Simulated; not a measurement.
Rf, 104 electrons, occupied as [Rn] 5f14 6d2 7s2. Method: scalar-relativistic Kohn-Sham, r2SCAN, spin-polarised, spherical densities, finite nucleus; open shells are filled with parallel spins first (spin-orbit coupling, left out, can overturn this in heavy ions); meta-GGA in the generalised Kohn-Sham scheme; Fermi nuclear charge, rms radius 5.95 fm (estimated from 0.836 A^(1/3) + 0.57 fm); computed with a radial shooting solver on a logarithmic mesh with Libxc functionals.

Normalised radial functions P(r) = r R(r), r in bohr:

```
   r/bohr * 5f down (the largest magnitude, 1.08, reaches the edge; | marks zero)
 0.001485                             *
 0.002029                             *
 0.002794                             *
 0.003848                             *
 0.005299                             *
 0.007298                             *
  0.01005                             *
  0.01384                             *
  0.01906                             *
  0.02604                             *
  0.03586                             |*
  0.04938                             | *
    0.068                             |   *
  0.09365                             |      *
    0.129                             |           *
   0.1776                             |              *
   0.2446                             |            *
   0.3341                             |*
   0.4601              *              |
   0.6337  *                          |
   0.8727  *                          |
    1.202          *                  |
    1.655                   *         |
    2.279                         *   |
    3.139                            *|
    4.288                             *
    5.905                             *
    8.132                             *
     11.2                             *
```

5f down: eigenvalue -17.663 eV, 1 radial node at r = 0.344 bohr, <r> = 0.936 bohr, 90 % of the charge inside 1.47 bohr.

The run behind this took 0.52 s of wall time on one thread (processor not recorded).
